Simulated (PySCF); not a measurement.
Species: ZrCp2Cl2, C₁₀H₁₀Cl₂Zr (singlet state).
Bonds: Zr1–C2, Zr1–C3, Zr1–C4, Zr1–C5, Zr1–C6, Zr1–C12, Zr1–C13, Zr1–C14, Zr1–C15, Zr1–C16, Zr1–Cl22, Zr1–Cl23, C2–C3, C2–C6, C3–C4, C4–C5, C5–C6, C12–C13, C12–C16, C13–C14, C14–C15, C15–C16. Hydrogens: H7 on C2; H8 on C3; H9 on C4; H10 on C5; H11 on C6; H17 on C12; H18 on C13; H19 on C14; H20 on C15; H21 on C16.

Theory: PBE0-D3(BJ)/def2-SVP geometry optimisation, gas phase, def2 core potentials past Kr (PySCF).

(1) How far are the bound atoms from Zr1?

(2) List the angles at Zr1, the widest 15.

(3) Describe the arrangement about Zr1 in numbers.

(4) What are the other bond lengths?

(5) Give some angles away from the centre.

(6) What are the rotational constants (commonest isotopes, rigid rotor)?

Answers

(1) 12 atoms: Cl22 2.412 Å, Cl23 2.419 Å, C16 2.497 Å, C6 2.498 Å, C12 2.498 Å, C3 2.509 Å, C2 2.511 Å, C13 2.522 Å, C14 2.525 Å, C15 2.531 Å, C4 2.534 Å, C5 2.535 Å. The nearest atom not counted as bound is H11, at 3.16 Å (others tie with it).

(2) 
```tsv
angle	degrees	distance of the outer atoms (Å)
C4–Zr1–C14	168.3	5.03
C5–Zr1–C15	161.6	5.00
C5–Zr1–C14	159.3	4.98
C4–Zr1–C13	157.8	4.96
C3–Zr1–C14	142.1	4.76
C4–Zr1–C15	138.3	4.73
C3–Zr1–C13	136.8	4.68
C6–Zr1–C14	135.7	4.65
C16–Zr1–Cl23	134.2	4.53
C6–Zr1–Cl22	133.9	4.52
C12–Zr1–Cl22	132.8	4.50
C6–Zr1–C15	132.6	4.61
C3–Zr1–Cl23	131.5	4.49
C4–Zr1–C12	131.1	4.58
C5–Zr1–C16	130.4	4.57
```

(3) Angles from 32.2° to 168.3°. Some of the bound atoms are bonded to each other. The Zr–C distances aren't all alike: 2.497 to 2.535 Å.

(4) C2–C3 and 4 like bonds 1.411 Å; C2–C6 and 4 like bonds 1.420 Å. (A selection.)

(5) Zr1–C2–C3 73.6°, C3–C2–C6 108.0°, Zr1–C3–C4 74.6°, Zr1–C5–C6 72.2°.

(6) A = 692.6, B = 569.5, C = 549.1 MHz: an asymmetric top.

Point group: near Cs, missed by 0.40 Å at most; the miss may be what the optimiser left on a soft mode. Charge 0, singlet. Not checked by PBE0-D3(BJ)/def2-SVP frequencies.

Cost: the PBE0-D3(BJ)/def2-SVP geometry optimisation behind this (23 atoms in its input) took 9.4 min of wall time on 2 threads of Arm Neoverse V2, with a peak memory of 1.7 GiB. The host was shared, so the time is rough.
